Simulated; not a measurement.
## Cost against result

Saddle point of CH5ClO2Si, singlet (CH₅ClO₂Si ([CH3][O][SiH]([OH])[Cl]) → CH₃ClOSi ([Cl][SiH]1[CH2][O]1) + H₂O; bonds formed: Si1–C4, O2–H5; bonds broken: Si1–O2, C4–H5), PBE0-D4/def2-TZVP structure:

| atom | x (Å) | y (Å) | z (Å) |
| --- | --- | --- | --- |
| Si1 | -0.3080 | 0.7559 | 0.2318 |
| O2 | 1.3969 | 0.1397 | 0.6158 |
| O3 | -1.0920 | 0.1851 | -1.0700 |
| C4 | -0.6887 | -1.0710 | -0.3588 |
| H5 | 0.9312 | -0.7587 | 0.3305 |
| H6 | -0.9770 | 0.9387 | 1.5254 |
| Cl7 | 0.3574 | 2.6618 | -0.2937 |
| H8 | 2.1156 | 0.4552 | 0.0496 |
| H9 | -1.5622 | -1.5862 | 0.0414 |
| H10 | -0.1732 | -1.7204 | -1.0721 |

Barriers are electronic and count from the start structure reached by relaxing down the imaginary mode.

Computed with an electronic-structure code (basis: as named in each row); correlated methods freeze the cores. B3LYP uses VWN-RPA correlation. Extrapolation: Hartree–Fock as exp(−7.88 √X), correlation as X^−2.97.

Times are rough, for one single point on 4 threads of a shared host (Arm Neoverse V1).

The estimate by CCSD(T) at an estimated basis limit (MP2 extrapolated from triple and quadruple zeta, plus CCSD(T) − MP2 in triple zeta) is 81.32 kcal/mol.

| method | basis | time (s) | barrier (kcal/mol) | method less estimate |
| --- | --- | --- | --- | --- |
| HF | STO-3G | under 1 | 103.53 | 22.21 |
| PBE-D4 | STO-3G | under 1 | 57.35 | -23.97 |
| SPW92 | def2-SVP | under 1 | 66.39 | -14.93 |
| B3LYP-D4 | 6-31G | under 1 | 81.31 | -0.01 |
| PBE-D4 | def2-SVP | under 1 | 70.94 | -10.38 |
| PBE0-D4 | def2-SVP | 1 | 77.13 | -4.19 |
| SPW92 | def2-TZVPP | 1 | 67.33 | -13.99 |
| PBE-D4 | def2-TZVPP | 2 | 71.64 | -9.68 |
| BLYP-D4 | def2-TZVPP | 2 | 77.91 | -3.40 |
| B3LYP-D4 | def2-TZVPP | 3 | 82.06 | 0.74 |
| BHLYP-D4 | def2-TZVPP | 3 | 88.74 | 7.42 |
| PBE0-D4 | def2-TZVPP | 3 | 77.28 | -4.04 |
| CAM-B3LYP-D4 | def2-TZVPP | 3 | 83.49 | 2.17 |
| r2SCAN-D4 | def2-TZVPP | 4 | 77.22 | -4.10 |
| CCSD(T) | def2-SVP | 4 | 84.68 | 3.36 |
| wB97M-V | def2-SVP | 5 | 78.74 | -2.58 |
| r2SCAN0-D4 | def2-TZVPP | 6 | 80.78 | -0.53 |
| RPA on PBE | def2-TZVPP | 6 | 80.59 | -0.73 |
| B2PLYP | def2-TZVPP | 6 | 82.48 | 1.16 |
| PBE-QIDH | def2-TZVPP | 6 | 80.82 | -0.50 |
| wB97X-V | def2-TZVPP | 8 | 81.16 | -0.16 |
| wB97M-V | def2-TZVPP | 9 | 79.38 | -1.94 |
| B97M-V | def2-TZVPP | 11 | 80.15 | -1.16 |
| MP2 | def2-QZVPP | 22 | 80.25 | -1.07 |
| CCSD(T) | def2-TZVPP | 150 | 81.55 | 0.23 |

All methods are single points on the PBE0-D4 structures.

The T1 diagnostic stays at or below 0.013.

Labels in which every atom is bracketed show which atoms are joined, not bond orders.
